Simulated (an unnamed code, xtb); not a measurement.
One start relaxed at several levels (xtb for GFN2-xTB, else the unnamed code in def2-SVP; the unnamed code runs restricted): Ge(OMe)4, ligands placed rigidly round Ge3: seesaw.

```xyz
21

C      1.1601     2.4628     1.3666
O      1.2165     1.0455     1.4568
Ge     0.6770    -0.0981     0.2531
O      0.1383    -1.2400    -0.9489
C      0.6831    -2.5218    -1.2282
O      0.5849     1.1855    -0.9251
C     -0.6013     1.7469    -1.4671
O     -0.7158    -0.4806     1.2408
C     -1.4391    -1.7022     1.2341
H      0.8489     2.8358     2.3464
H      0.4450     2.7986     0.6116
H      2.1533     2.8496     1.1210
H     -0.1091    -3.2636    -1.1120
H      1.5137    -2.7682    -0.5688
H      1.0379    -2.5248    -2.2604
H     -1.3177     0.9732    -1.7434
H     -1.0681     2.4297    -0.7545
H     -0.2972     2.3001    -2.3571
H     -1.6292    -2.0584     0.2197
H     -0.8931    -2.4726     1.7823
H     -2.3885    -1.4976     1.7333
```
Charge 0, spin multiplicity 1.

Bonds are judged by distance (1.2 times the sum of covalent radii, 1.32 for bridging hydrogen, 1.5 where pieces are held stiffly; atoms across a flat four-ring of two O, N, S or halogen bridges, and doubly bridged s-block atoms, are not joined).

```tsv
level	first stationary point	lowering from it (kcal/mol)	final structure	point group	C–O bonds (Å)	Ge–O bonds (Å)	C–H bonds (Å)	lowest mode (cm⁻¹)	rough cost (core-s, shared machine)
GFN2-xTB	minimum	0.0	same bonds, four-coordinate with largest angles of 117° and 117°	S4	1.420 to 1.421	1.747 to 1.748	1.090 to 1.091	44	-
PBE	minimum	0.0	same bonds, tetrahedral	S4	1.424	1.781	1.110 to 1.114	37	1000
PBE0	minimum	0.0	same bonds, tetrahedral	S4	1.408	1.754	1.101 to 1.105	38	3000
```
